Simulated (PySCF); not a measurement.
C2H4BFO2, SMILES O[C@@H]1COB1F. Atoms are numbered in the order given.

```xyz
10

O      1.6502    -1.1590    -0.0457
C      0.3741    -0.7552     0.3435
C     -0.8265    -0.9731    -0.6104
O     -1.3009     0.3970    -0.4890
B     -0.2121     0.7248     0.2515
F      0.1031     1.9377     0.6539
H      2.0184    -0.5112    -0.6530
H      0.1633    -1.2143     1.3243
H     -0.5222    -1.1911    -1.6459
H     -1.6065    -1.6802    -0.2889
```

Coordinates come from a PBE0-D3(BJ)/def2-SVP optimisation. The structure was generated by enumeration; whether it is a known compound was not checked. One conformer was computed; it need not be the lowest.

Two levels are set side by side: PBE/pcSseg-1 (PySCF) and HF/pcSseg-1 (PySCF). GIAO shifts against BF3 (¹¹B), CFCl3 (¹⁹F), H2O (¹⁷O), TMS (¹H), TMS (¹³C) at the same level; non-relativistic, no solvent, atoms listed together averaged. Differences are taken from unrounded values.

| quantity | HF |
|---|---|
| δ(¹⁷O) of O1 (ppm) | 3.2 |
| δ(¹³C) of C2 (ppm) | 58.0 |
| δ(¹³C) of C3 (ppm) | 69.6 |
| δ(¹⁷O) of O4 (ppm) | 142.7 |
| δ(¹¹B) of B5 (ppm) | 18.0 |
| δ(¹⁹F) of F6 (ppm) | -61.6 |
| δ(¹H) of H7 (ppm) | 1.25 |
| δ(¹H) of H8 (ppm) | 4.17 |

What does PBE give, and how far is it from HF? (Estimate from the structure and the level; the computed values follow.)


| quantity | PBE | PBE minus HF |
|---|---|---|
| δ(¹⁷O) of O1 (ppm) | 37.2 | 33.9 |
| δ(¹³C) of C2 (ppm) | 69.6 | 11.6 |
| δ(¹³C) of C3 (ppm) | 80.3 | 10.7 |
| δ(¹⁷O) of O4 (ppm) | 209.9 | 67.1 |
| δ(¹¹B) of B5 (ppm) | 15.8 | -2.2 |
| δ(¹⁹F) of F6 (ppm) | -103.1 | -41.5 |
| δ(¹H) of H7 (ppm) | 0.71 | -0.54 |
| δ(¹H) of H8 (ppm) | 4.60 | 0.42 |

Rough cost on one machine, each run with all the roots and properties that it gave: HF against PBE within a factor of 2.
